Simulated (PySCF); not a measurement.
Dipole moment (D) of eight silicon and germanium compounds: PBE beside M06-2X, computed with PySCF for isolated molecules in the bases named; differences from unrounded values. The eight are the first of their class met in an unordered collection, after screening for sound electronic states; none was chosen by its value, except that the dipole had to exceed 0.05 D. Each molecule has one DFT geometry for both levels.

```
molecule                                                           basis  M06-2X
-------------------------------------------------------------  ---------  ------
Ge(F)2(Br)(Me) (CH3BrF2Ge), SMILES [F][Ge]([F])([Br])[CH3]     def2-TZVP    3.24
C₂H₄BClO₂Si, SMILES [SiH2](Cl)C#CB(O)O                         def2-TZVP    2.10
GeHClBr₂, SMILES [Cl][GeH]([Br])[Br]                           def2-TZVP    1.37
CH7Cl2NSi2, SMILES CN[Si@H](Cl)[SiH2]Cl                        def2-TZVP    1.65
Si(H)2(Me)(NCO) (C2H5NOSi), SMILES C[SiH2]N=C=O                def2-TZVP    2.77
Ge(H)(vinyl)(NH2)2 (C2H8GeN2), SMILES C=[CH][GeH]([NH2])[NH2]  def2-TZVP    1.99
CH₈BNO₂Si, SMILES OB(N[SiH2]C)O                                def2-TZVP    3.50
Si(Me)(vinyl)(OH)2 (C3H8O2Si), SMILES C=C[Si](C)(O)O           def2-TZVP    1.99
```

Estimate the PBE values and say how PBE differs from M06-2X over the set. (Estimate from the structure and the level; the computed values follow.)


```
molecule                                                        PBE  difference
-------------------------------------------------------------  ----  ----------
Ge(F)2(Br)(Me) (CH3BrF2Ge), SMILES [F][Ge]([F])([Br])[CH3]     3.11       -0.13
C₂H₄BClO₂Si, SMILES [SiH2](Cl)C#CB(O)O                         1.68       -0.43
GeHClBr₂, SMILES [Cl][GeH]([Br])[Br]                           1.22       -0.15
CH7Cl2NSi2, SMILES CN[Si@H](Cl)[SiH2]Cl                        1.80        0.16
Si(H)2(Me)(NCO) (C2H5NOSi), SMILES C[SiH2]N=C=O                2.60       -0.17
Ge(H)(vinyl)(NH2)2 (C2H8GeN2), SMILES C=[CH][GeH]([NH2])[NH2]  1.92       -0.07
CH₈BNO₂Si, SMILES OB(N[SiH2]C)O                                3.28       -0.22
Si(Me)(vinyl)(OH)2 (C3H8O2Si), SMILES C=C[Si](C)(O)O           1.76       -0.23
```
PBE lies below M06-2X in 7 and above it in 1 of the eight; the mean signed difference is -0.16 and the largest -0.43 D.
